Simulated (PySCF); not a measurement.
A calculated (PBE0, PySCF 2.14, cc-pwCVTZ-X2C, scalar relativity by spin-free X2C-1e) atom or ion has these occupied shells.

```
shell  electrons  orbital energy (eV)  rms radius, mean of both spins (bohr)
 1s α          1            -131562.5                                 0.0141
 1s β          1            -131562.5                                 0.0141
 2s α          1             -25151.8                                 0.0570
 2s β          1             -25151.8                                 0.0570
 2p α          3             -20713.8                                 0.0545
 2p β          3             -20713.7                                 0.0545
 3s α          1              -6486.5                                  0.146
 3s β          1              -6485.7                                  0.146
 3p α          3              -5259.9                                  0.152
 3p β          3              -5259.1                                  0.152
 3d α          5              -4188.3                                  0.140
 3d β          5              -4187.5                                  0.140
 4s α          1              -1719.2                                  0.312
 4s β          1              -1718.8                                  0.312
 4p α          3              -1315.0                                  0.338
 4p β          3              -1314.6                                  0.338
 4d α          5              -910.02                                  0.354
 4d β          5              -909.58                                  0.354
 4f α          7              -505.14                                  0.347
 4f β          7              -504.26                                  0.347
 5s α          1              -399.34                                  0.638
 5s β          1              -396.91                                  0.638
 5p α          3              -270.11                                  0.718
 5p β          3              -266.89                                  0.718
 5d α          5              -134.03                                  0.844
 5d β          5              -129.67                                  0.844
 6s α          1              -64.690                                   1.42
 6s β          1              -61.458                                   1.42
 6p α          3              -33.328                                   1.78
 6p β          3              -30.900                                   1.78
 5f α          7              -13.095                                   1.37
 5f β          2              -10.266                                   1.37
 7s α          1              -10.111                                   3.86
```

Question: Name the element and its charge.

Answer: Bk⁺ (berkelium, charge +1), in [Rn] 5f9 7s1, one real determinant.

The PySCF run behind this needed 37 s of wall time on one thread of Arm Neoverse V2. The host was shared, so the time is rough. Work shared with other runs, such as the integrals, isn't counted.
